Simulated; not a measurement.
These are the eigenvalues of the occupied orbitals of an atom or ion with whole-number occupations (Ry). Method: Dirac Kohn-Sham, Slater X-alpha with alpha = 0.667, spin-unpolarised, spherical densities, finite nucleus; Fermi nuclear charge, rms radius of each element as measured or else 0.836 A^(1/3) + 0.57 fm; computed with a radial shooting solver on a logarithmic mesh with Libxc functionals.

1s1/2: -8272.281
2s1/2: -1539.062
2p1/2: -1485.431
2p3/2: -1219.282
3s1/2: -387.2453
3p1/2: -362.4729
3p3/2: -301.3469
3d3/2: -261.2387
3d5/2: -248.7508
4s1/2: -98.11196
4p1/2: -86.92757
4p3/2: -71.06514
4d3/2: -53.00634
4d5/2: -50.07875
4f5/2: -26.34305
4f7/2: -25.58842
5s1/2: -21.92428
5p1/2: -17.60447
5p3/2: -13.89152
5d3/2: -7.54343
5d5/2: -6.99727
6s1/2: -3.77571
6p1/2: -2.53645
6p3/2: -1.92837
7s1/2: -0.65944
5f5/2: -0.62252

Which element is it, and in what charge state? The configuration may be excited. Open shells, if any, fill j = l - 1/2 first.

Answer. Z = 91, protactinium, charge +1: Pa+ in [Rn] 5f2 7s2. The list shows which subshells hold electrons but not how many an open one holds; the 1s level, -4136.1 hartree, gives Z - s = 91.0 by -(Z - s)^2/2, which with screening and relativity narrows Z to a few neighbours, and the depths of the outer levels then fix element, charge and occupations together.

Time and hardware: the calculation behind this took 0.2 s of wall time on one thread (processor not recorded).
